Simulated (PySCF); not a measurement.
An EPR property job and its printed output. Input:

```
{"job": {"kind": "epr", "basis": "pcH-1"}, "charge": 0, "multiplicity": 2}
C      2.785728    -0.119797     0.037923
C      1.605144     0.557121    -0.352431
O      1.560813     1.769854    -0.540941
C      0.381723    -0.346356    -0.537139
C     -0.104030    -0.784536     0.861491
C     -1.291815     0.129372     1.146227
C     -1.973518     0.230897    -0.214184
C     -0.799385     0.397453    -1.181045
H      2.804600    -1.187226     0.162852
H      3.719288     0.415374     0.060283
H      0.684565    -1.213244    -1.127883
H     -0.431142    -1.825132     0.828398
H      0.678919    -0.698700     1.616556
H     -0.936532     1.114030     1.453073
H     -1.942634    -0.267183     1.924639
H     -2.512690    -0.694593    -0.426892
H     -2.676574     1.060063    -0.272339
H     -0.535231     1.452872    -1.269594
H     -1.027033     0.018980    -2.176457
```

Level of theory: PySCF, UKS B3LYP, pcH-1 on C H O, non-relativistic, mean-field spin-orbit, GIAO. One conformer (not necessarily the lowest) at the GFN2-xTB geometry, without solvent, vibrations or thermal averaging. Couplings are sensitive to structure, and on GFN2-xTB geometries they can be far from those on DFT ones.

Output of the driver script. Atoms in this output count from 0.

```
UKS, coarse grid
  cycle   1  E = -348.39118478  |g| = 6.35e-01
  cycle   2  E = -347.15224851  |g| = 1.69e+00
  cycle   3  E = -348.52138691  |g| = 2.80e-01
  cycle   4  E = -348.56075375  |g| = 9.32e-02
  cycle   5  E = -348.56470110  |g| = 3.32e-02
  cycle   6  E = -348.56525854  |g| = 1.38e-02
  cycle   7  E = -348.56538986  |g| = 5.58e-03
  cycle   8  E = -348.56542697  |g| = 2.98e-03
  cycle   9  E = -348.56543504  |g| = 1.12e-03
  cycle  10  E = -348.56543652  |g| = 5.32e-04
UKS, final grid
  cycle   1  E = -348.56542016  |g| = 9.01e-04
  cycle   2  E = -348.56541898  |g| = 2.06e-03
  cycle   3  E = -348.56542054  |g| = 1.21e-04
  cycle   4  E = -348.56542056  |g| = 8.00e-05
  cycle   5  E = -348.56542057  |g| = 2.82e-05
  cycle   6  E = -348.56542057  |g| = 8.26e-06
E = -348.56542057 Eh   <S^2> = 0.7631 (exact 0.7500)
g shifts (ppm)      1          2          3
  rmc          -185       -185       -185
  gc             -7         41         38
  oz_so          -6       1909       5582
  total        -198       1765       5436
hyperfine (MHz)  atom isotope    a_iso     a_fc   dipolar eigenvalues
    0   13C      71.76      71.76    -68.10    -67.41    135.52
    1   13C     -40.43     -40.43    -15.17      4.58     10.59
    2   17O     -18.97     -18.97    -88.97     44.10     44.87
    3   13C      -0.09      -0.09     -1.24     -0.58      1.82
    4   13C       6.22       6.22     -1.65     -1.36      3.01
    5   13C       1.83       1.83     -0.57     -0.41      0.99
    6   13C       0.19       0.19     -0.28     -0.09      0.36
    7   13C      -0.37      -0.37     -0.35     -0.27      0.62
    8    1H     -53.18     -53.18    -32.79     -1.71     34.50
    9    1H     -53.39     -53.39    -30.89     -2.28     33.17
   10    1H      -0.19      -0.19     -3.31     -2.35      5.66
   11    1H       1.71       1.71     -1.54     -0.93      2.47
   12    1H       5.41       5.41     -4.29     -1.61      5.90
   13    1H       0.48       0.48     -1.34     -0.76      2.10
   14    1H       1.21       1.21     -0.73     -0.49      1.23
   15    1H      -0.10      -0.10     -0.52     -0.48      1.00
   16    1H      -0.19      -0.19     -0.56     -0.47      1.04
   17    1H       0.28       0.28     -2.15     -2.01      4.16
   18    1H       0.92       0.92     -0.98     -0.82      1.80
```

|g| in the SCF lines is the orbital gradient. In the g block, columns 1 to 3 are the principal axes in rising order; rmc is the relativistic mass correction, gc the gauge correction and oz_so the orbital-Zeeman/spin–orbit term. a_fc is the Fermi-contact part of a_iso, here all of it, since this run has no spin–orbit term in the hyperfine coupling.

(1) What does the output say about convergence, stability and spin contamination?

(2) What are the principal g values and g_iso?

(3) Which couplings shape the isotropic spectrum at natural abundance (0.05 mT or more)? Keep the log's numbering.

(4) What are the principal values of the full tensor of atom 0 (13C)?

Answers

(1) The SCF converged after 16 cycles in all, 10 of them on the coarse grid; no stability test was run. The unrestricted determinant has ⟨S²⟩ = 0.7631 (exact 0.7500), so spin contamination is small.

(2) Adding the total shifts to 2.002319 gives 2.00212, 2.00408, 2.00776; their mean shift is 2335 ppm, so g_iso = 2.00465.

(3) atom 9 (1H, I = 1/2): -53.4 MHz = 1.90 mT in magnitude, a 1:1 doublet; atom 8 (1H, I = 1/2): -53.2 MHz = 1.90 mT in magnitude, a 1:1 doublet; atoms 12, 17 (1H, I = 1/2): mean 2.8 MHz = 0.10 mT in magnitude, a 1:2:1 triplet. Together 12 lines to first order. Class means assume fast exchange of nuclei equivalent by connectivity; if that motion is slow, each nucleus keeps its own coupling. H9 and H10 aren't averaged: C1 is flat or nearly so (angle sum 359°), and its turn about the short C1–C2 bond (1.42 Å) is taken as slow. The 1H value of +2.8 MHz is a mean of couplings from 0.3 to 5.4 MHz in this one geometry, not an average over conformers.

(4) a_iso plus each dipolar eigenvalue: 3.65, 4.35, 207.28 MHz.

The species is `[CH2]C(=O)C1CCCC1` [radical]. The run used 310 basis functions and 6 iterations of the response equations.
Labels such as C1 count atoms from 1, the log's own numbers from 0.

Cost: the PySCF run behind this (19 atoms in its input) took 2.6 min (wall time) on one thread of Arm Neoverse N1, with a peak memory of 1.2 GiB. The host was shared with other jobs, which can slow a run.
